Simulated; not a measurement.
The numbers below are computed, except where a source is named.
Fm+, 99 electrons, occupied as [Rn] 5f12 7s1 (the NIST ground configuration).

Level of theory: Dirac Kohn-Sham, PBE, spin-unpolarised, spherical densities, point nucleus; open shells are shared between the two j in proportion to 2j + 1 (a radial shooting solver on a logarithmic mesh with Libxc functionals).

Energy parts (eV):
| part | energy |
|---|---|
| total | -950301.68 |
| kinetic | 1232625.56 |
| electron-nucleus | -2517014.47 |
| Hartree | 349365.70 |
| exchange-correlation | -15278.47 |

Orbitals (lengths in bohr, moments of r in powers of bohr; r(90%) holds 90 % of the orbital's charge):
orbital     occ.  eigenvalue (eV)      <r^2>  r(90%)   <1/r>
1s1/2          2        -142574.0  0.0002039  0.0224   145.0
2s1/2          2        -27512.00   0.002964  0.0787   37.36
2p1/2          2        -26580.07   0.002003  0.0677   37.16
2p3/2          4        -20723.66   0.003160  0.0828   25.12
3s1/2          2        -7126.581    0.01928   0.191   13.41
3p1/2          2        -6706.488    0.01718   0.184   13.27
3p3/2          4        -5327.467    0.02321   0.212   10.07
3d3/2          4        -4692.045    0.01722   0.188   9.977
3d5/2          6        -4427.663    0.01880   0.196   9.396
4s1/2          2        -1904.027    0.08791   0.399   5.743
4p1/2          2        -1710.882    0.08686   0.400   5.618
4p3/2          4        -1336.524     0.1126   0.454   4.524
4d3/2          4        -1038.833     0.1096   0.456   4.351
4d5/2          6        -972.5208     0.1174   0.471   4.146
4f5/2          6        -580.2429     0.1062   0.464   3.908
4f7/2          8        -561.8264     0.1098   0.471   3.831
5s1/2          2        -441.5668     0.3594   0.799   2.604
5p1/2          2        -362.2555     0.3836   0.830   2.486
5p3/2          4        -265.3773     0.4980   0.946   2.066
5d3/2          4        -151.1442     0.6025    1.06   1.847
5d5/2          6        -136.8571     0.6498    1.10   1.764
6s1/2          2         -66.5463      1.760    1.79   1.077
6p1/2          2         -43.1709      2.216    2.03  0.9506
6p3/2          4         -28.5157      3.230    2.47  0.7636
5f5/2    5.14286         -12.7245      1.500    1.77   1.230
5f7/2    6.85714         -10.7651      1.648    1.87   1.186
7s1/2          1          -9.5854      13.74    5.09  0.3581

The highest occupied level is 7s1/2 at -9.585 eV. The density falls to 0.001 e/bohr^3 at r = 4.36 bohr.

The calculation behind this took 0.23 s of wall time on one thread (processor not recorded).
